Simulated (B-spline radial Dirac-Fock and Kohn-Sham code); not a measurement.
**2s emission of Bh⁷⁺**

System: Bh⁷⁺, configuration [Rn] 5f14 (predicted ground configuration).

Model: a relativistic independent-particle model: LDA orbitals of the hole state, radiative multipoles to third order, Auger rates from the Coulomb interaction with a continuum orbital, Dirac-Fock energies. Program: a radial finite-basis atomic code.

```tsv
line	multipole	energy (eV)	width (meV)	share (%)
L1-L3	E1	9327.8	729	13.2
L1-M2	E1	25254.5	2060	37.3
L1-M3	E1	27250.1	1050	18.9
L1-M4	E2	27985.1	131	2.37
L1-M5	E2	28342.0	192	3.47
L1-N2	E1	31471.4	578	10.5
L1-N3	E1	32033.4	377	6.82
L1-N4	E2	32389.2	25.3	0.458
L1-N5	E2	32484.4	40.9	0.740
L1-N6	E3	32953.4	0.710	0.0128
L1-N7	E3	32980.1	0.843	0.0153
L1-O2	E1	33248.3	162	2.94
L1-O3	E1	33400.1	110	1.98
L1-O4	E2	33547.8	5.63	0.102
L1-O5	E2	33570.2	9.22	0.167
L1-P2	E1	33717.0	33.9	0.613
L1-P3	E1	33748.7	22.0	0.398
```

The listed lines hold 100.0 % of the radiative rate. The radiative width is 5.53 eV in the length form and 5.59 eV in the velocity form; the two differ because the transition energies are not eigenvalue differences of the potential that gave the orbitals.

Values without a named source are computed, but for edge energies of neutral atoms, which are taken from tables.
